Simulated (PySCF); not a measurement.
## Working out the ionisation energy of At⁺

At⁺ [Xe] 4f14 5d10 6s2 6p4 (3P) → At²⁺ [Xe] 4f14 5d10 6s2 6p3 (4S). All numbers are calculated (PySCF 2.14, scalar relativity through the core potential, in def2-QZVPPD with the def2 core potential (60 electrons) (8s7p5d4f1g, 91 functions)). Frozen: nothing. Energies in hartree (1 hartree = 27.21139 eV):

| part | At⁺ (lower) | At²⁺ (upper) |
| --- | --- | --- |
| UHF | -261.031658 | -260.420013 |
| MP2 opposite-spin | -0.433292 | -0.406807 |
| MP2 same-spin | -0.241003 | -0.233867 |

Q: What does Hartree-Fock give?

A: (-260.420013) − (-261.031658) = 0.611645 hartree = 16.644 eV.

Q: What do MP2 and SCS-MP2 (6/5 opposite-spin, 1/3 same-spin) give?

A: The opposite-spin parts differ by 0.721 eV and the same-spin parts by 0.194 eV. MP2: 16.644 + (0.721) + (0.194) = 17.559 eV. SCS-MP2: 16.644 + 1.2 × (0.721) + (0.194)/3 = 17.574 eV.

Reference: 17.88 ± 0.02 eV (semi-empirical (NIST evaluation); NIST Atomic Spectra Database, ionization energies), between the lowest levels; spin-orbit coupling is absent from the calculation.

What remains against the reference includes basis incompleteness and correlation beyond second order.
